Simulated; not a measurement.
Es9+, 90 electrons, occupied as [Rn] 5f4.

Method: scalar-relativistic Kohn-Sham, LDA (Slater exchange, VWN5 correlation), spin-polarised, spherical densities, finite nucleus; open shells are filled with parallel spins first (spin-orbit coupling, left out, can overturn this in heavy ions); Fermi nuclear charge, rms radius 5.85 fm (estimated from 0.836 A^(1/3) + 0.57 fm); computed with a radial shooting solver on a logarithmic mesh with Libxc functionals.

Energy parts (Ry):
total: -67514.4349
kinetic: 82027.5276
electron-nucleus: -172328.0704
Hartree: 23821.0286
exchange-correlation: -1034.9207

Orbitals (lengths in bohr, moments of r in powers of bohr; <r^-3> diverges for s and p1/2; r(max) is where P^2 peaks; r(90%) holds 90 % of the orbital's charge):
orbital  occ.  eigenvalue (Ry)  <r^-3>  r(90%)    r(max)
1s down     1        -10219.65       -  0.0228  0.007072
1s up       1        -10219.65       -  0.0228  0.007072
2s up       1        -1976.427       -  0.0803   0.04300
2s down     1        -1976.423       -  0.0803   0.04300
2p up       3        -1599.262   65270  0.0799   0.03758
2p down     3        -1599.259   65270  0.0799   0.03758
3s up       1        -519.4228       -   0.195    0.1224
3s down     1        -519.3677       -   0.195    0.1224
3p up       3        -416.4704   16300   0.207    0.1270
3p down     3        -416.4127   16300   0.207    0.1270
3d up       5        -336.8052    1685   0.195    0.1042
3d down     5        -336.7580    1685   0.195    0.1042
4s up       1        -146.4116       -   0.406    0.2713
4s down     1        -146.3716       -   0.406    0.2714
4p up       3        -112.8501    4462   0.446    0.2936
4p down     3        -112.8125    4461   0.446    0.2937
4d up       5        -82.53206   426.6   0.472    0.2960
4d down     5        -82.49036   426.7   0.471    0.2961
4f up       7        -51.69357   98.32   0.475    0.2530
4f down     7        -51.63584   98.33   0.475    0.2531
5s up       1        -42.49139       -   0.809    0.5520
5s down     1        -42.31980       -   0.808    0.5515
5p up       3        -31.61366    1174   0.918    0.6164
5p down     3        -31.40709    1180   0.917    0.6156
5d up       5        -21.07017   97.26    1.06    0.6839
5d down     5        -20.84296   97.66    1.06    0.6828
6s up       1        -14.30619       -    1.61     1.104
6s down     1        -14.13240       -    1.62     1.107
6p up       3        -11.06963   280.7    1.88     1.278
5f up       4        -11.05650   15.25    1.37    0.7960
6p down     3        -10.94270   274.3    1.89     1.284
5f down     0        -10.83500   15.17    1.38    0.7954

The highest occupied level is 6p down at -148.88 eV. The spin density at the nucleus is -18.52 e/bohr^3 (1s 0.03, 2s -5.10, 3s -21.01, 4s 14.42, 5s -70.74, 6s 63.89).

The run behind this needed 0.33 s (wall time) on one thread (processor not recorded).
